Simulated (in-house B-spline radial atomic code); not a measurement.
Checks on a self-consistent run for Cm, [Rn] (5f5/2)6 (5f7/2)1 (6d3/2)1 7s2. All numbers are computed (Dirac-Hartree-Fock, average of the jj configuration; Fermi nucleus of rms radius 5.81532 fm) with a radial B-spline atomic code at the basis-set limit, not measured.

```json
{"orbital": "1s1/2", "q": "2", "ε (Eh)": "-4748.16226", "<1/r>": "132.363", "<r²>": "0.000231813", "small-component weight": "0.14068"}
{"orbital": "2s1/2", "q": "2", "ε (Eh)": "-908.75228", "<1/r>": "33.8033", "<r²>": "0.00338779", "small-component weight": "0.033464"}
{"orbital": "2p1/2", "q": "2", "ε (Eh)": "-876.67325", "<1/r>": "33.7457", "<r²>": "0.0023159", "small-component weight": "0.033621"}
{"orbital": "2p3/2", "q": "4", "ε (Eh)": "-702.32156", "<1/r>": "23.9327", "<r²>": "0.00347293", "small-component weight": "0.027925"}
{"orbital": "3s1/2", "q": "2", "ε (Eh)": "-235.88527", "<1/r>": "12.2486", "<r²>": "0.0219179", "small-component weight": "0.011575"}
{"orbital": "3p1/2", "q": "2", "ε (Eh)": "-221.28620", "<1/r>": "12.1481", "<r²>": "0.0196345", "small-component weight": "0.01153"}
{"orbital": "3p3/2", "q": "4", "ε (Eh)": "-180.25637", "<1/r>": "9.55762", "<r²>": "0.0256676", "small-component weight": "0.0098714"}
{"orbital": "3d3/2", "q": "4", "ε (Eh)": "-157.51237", "<1/r>": "9.43966", "<r²>": "0.0192128", "small-component weight": "0.0097247"}
{"orbital": "3d5/2", "q": "6", "ε (Eh)": "-149.41781", "<1/r>": "8.94059", "<r²>": "0.0208019", "small-component weight": "0.009319"}
{"orbital": "4s1/2", "q": "2", "ε (Eh)": "-63.42146", "<1/r>": "5.2426", "<r²>": "0.100681", "small-component weight": "0.0042467"}
{"orbital": "4p1/2", "q": "2", "ε (Eh)": "-56.70708", "<1/r>": "5.13276", "<r²>": "0.0999824", "small-component weight": "0.0041482"}
{"orbital": "4p3/2", "q": "4", "ε (Eh)": "-45.64492", "<1/r>": "4.27031", "<r²>": "0.12556", "small-component weight": "0.0035515"}
{"orbital": "4d3/2", "q": "4", "ε (Eh)": "-34.99867", "<1/r>": "4.08783", "<r²>": "0.123742", "small-component weight": "0.0033261"}
{"orbital": "4d5/2", "q": "6", "ε (Eh)": "-32.96887", "<1/r>": "3.9122", "<r²>": "0.13173", "small-component weight": "0.0031744"}
{"orbital": "4f5/2", "q": "6", "ε (Eh)": "-18.95284", "<1/r>": "3.65208", "<r²>": "0.122322", "small-component weight": "0.0028154"}
{"orbital": "4f7/2", "q": "8", "ε (Eh)": "-18.35920", "<1/r>": "3.58138", "<r²>": "0.126538", "small-component weight": "0.0027457"}
{"orbital": "5s1/2", "q": "2", "ε (Eh)": "-15.00430", "<1/r>": "2.32766", "<r²>": "0.426797", "small-component weight": "0.0013798"}
{"orbital": "5p1/2", "q": "2", "ε (Eh)": "-12.27735", "<1/r>": "2.2129", "<r²>": "0.461471", "small-component weight": "0.0012797"}
{"orbital": "5p3/2", "q": "4", "ε (Eh)": "-9.46262", "<1/r>": "1.90218", "<r²>": "0.574391", "small-component weight": "0.0010769"}
{"orbital": "5d3/2", "q": "4", "ε (Eh)": "-5.45012", "<1/r>": "1.67269", "<r²>": "0.720764", "small-component weight": "0.00086409"}
{"orbital": "5d5/2", "q": "6", "ε (Eh)": "-4.79605", "<1/r>": "1.61449", "<r²>": "0.761014", "small-component weight": "0.0008232"}
{"orbital": "5f5/2", "q": "6", "ε (Eh)": "-0.55014", "<1/r>": "1.112", "<r²>": "1.72148", "small-component weight": "0.00041982"}
{"orbital": "5f7/2", "q": "1", "ε (Eh)": "-0.42311", "<1/r>": "1.07608", "<r²>": "1.87571", "small-component weight": "0.00039721"}
{"orbital": "6s1/2", "q": "2", "ε (Eh)": "-2.44708", "<1/r>": "0.975453", "<r²>": "2.10065", "small-component weight": "0.00033381"}
{"orbital": "6p1/2", "q": "2", "ε (Eh)": "-1.59142", "<1/r>": "0.877529", "<r²>": "2.58285", "small-component weight": "0.00027799"}
{"orbital": "6p3/2", "q": "4", "ε (Eh)": "-1.04209", "<1/r>": "0.727603", "<r²>": "3.54457", "small-component weight": "0.00019748"}
{"orbital": "6d3/2", "q": "1", "ε (Eh)": "-0.20831", "<1/r>": "0.452452", "<r²>": "10.0102", "small-component weight": "7.6787e-05"}
{"orbital": "7s1/2", "q": "2", "ε (Eh)": "-0.21174", "<1/r>": "0.302951", "<r²>": "19.3883", "small-component weight": "3.1932e-05"}
```

Electron-electron repulsion V_ee = 11105.5192 hartree.

Q: What total energy follows from the eigenvalues?

A: The eigenvalues count the repulsion twice, so E = Σqε - V_ee = -20219.214 - 11105.519 = -31324.733 hartree; the run printed -31324.733.

Q: Does the Dirac virial theorem hold?

A: For a point nucleus E = -2c²Σq·w, with w the small-component weight. Here Σq·w = 0.83304 and c = 137.0360, so the ratio E/(-2c²Σq·w) is 1.001204; the finite nucleus accounts for the departure from 1.

Q: What diamagnetic shielding (Lamb formula) and susceptibility (Langevin formula) do the radii give?

A: σ = (α²/3)Σq<1/r> = 850.692/(3·137.036²) = 15100 ppm, and χ = -0.79199×10⁻⁶·Σq<r²> = -79.52×10⁻⁶ cm³/mol with Σq<r²> = 100.41 bohr². Both are non-relativistic formulas without the paramagnetism of open shells; for so heavy an element the full relativistic shielding is larger by tens of per cent and can be twice as large.

Cost: the run behind this took 1.8 s on one thread (processor not recorded).
